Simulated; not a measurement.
Consider the substitution at a C–Se bond: `C[Se]CN` + `N[CH2][SnH3]` → `CN[CH2][SnH3]` + `NC[SeH]`.

Calculated with an electronic-structure code (gas phase, PBE0-D4/def2-TZVP geometries, no zero-point term in ΔE). CCSD(T)/CBS is the MP2 limit (def2-TZVPP, def2-QZVPP) plus CCSD(T) − MP2 in def2-TZVPP, frozen cores. DFT in def2-TZVPP. B3LYP here is the variant with VWN-RPA as its local correlation; programs differ in this. Elements past krypton have def2 core potentials. For Se, Sn outer-core shells are correlated without core-valence functions, which leaves a few kJ/mol of doubt a bond. Scalar relativity is left out up to krypton. One conformer a species, not always the lowest.

| level | ΔE (kJ/mol) | difference from CCSD(T)/CBS |
| --- | --- | --- |
| PBE-D4 | 41.0 | 3.3 |
| r2SCAN-D4 | 40.9 | 3.2 |
| PBE0-D4 | 38.0 | 0.3 |
| B3LYP-D4 | 38.3 | 0.6 |
| ωB97X-V | 34.4 | -3.3 |
| ωB97M-V | 36.4 | -1.3 |
| B2PLYP | 38.1 | 0.4 |
| PBE | 40.3 | 2.6 |
| r2SCAN | 40.8 | 3.1 |
| PBE0 | 37.3 | -0.4 |
| B3LYP | 36.9 | -0.8 |
| HF/def2-TZVPP | 28.8 | -8.9 |
| MP2/def2-TZVPP | 40.9 | 3.2 |
| SCS-MP2/def2-TZVPP | 38.0 | 0.3 |
| CCSD/def2-TZVPP | 34.7 | -3.0 |
| CCSD(T)/def2-TZVPP | 36.7 | -1.0 |
| HF/def2-QZVPP | 28.3 | -9.4 |
| MP2/def2-QZVPP | 41.4 | 3.7 |
| SCS-MP2/def2-QZVPP | 38.5 | 0.8 |
| HF/CBS(def2) | 28.3 | -9.4 |
| MP2/CBS(def2) | 41.9 | 4.2 |
| CCSD/CBS(def2) | 35.8 | -1.9 |
| CCSD(T)/CBS | 37.7 | 0 |

Largest T1 diagnostic among the species: 0.012.

In def2-TZVPP, CCSD(T) changes the Hartree–Fock value by +7.9 kJ/mol (the triples alone add +1.9 kJ/mol) and MP2 changes it by +12.1 kJ/mol.

CCSD(T)/CBS has its own doubt, a few kJ/mol and more with outer-core shells, so smaller differences from it don't rank the levels.

Wall-clock times of runs on species here (8 to 13 atoms): PBE-D4/def2-TZVPP single point (4 runs), 1 to 3 s each on 2 to 4 threads; r2SCAN-D4/def2-TZVPP single point (4 runs), 1.6 to 6 s each on 2 to 4 threads; MP2/def2-QZVPP single point (4 runs), 10 to 30 s each on 2 to 4 threads; PBE0-D4/def2-TZVP vibrational analysis (2 runs), 1.9 to 2 min each on 2 threads. They ran on various AMD EPYC and Arm Neoverse processors. The hosts were shared with other jobs. The program was a development build.
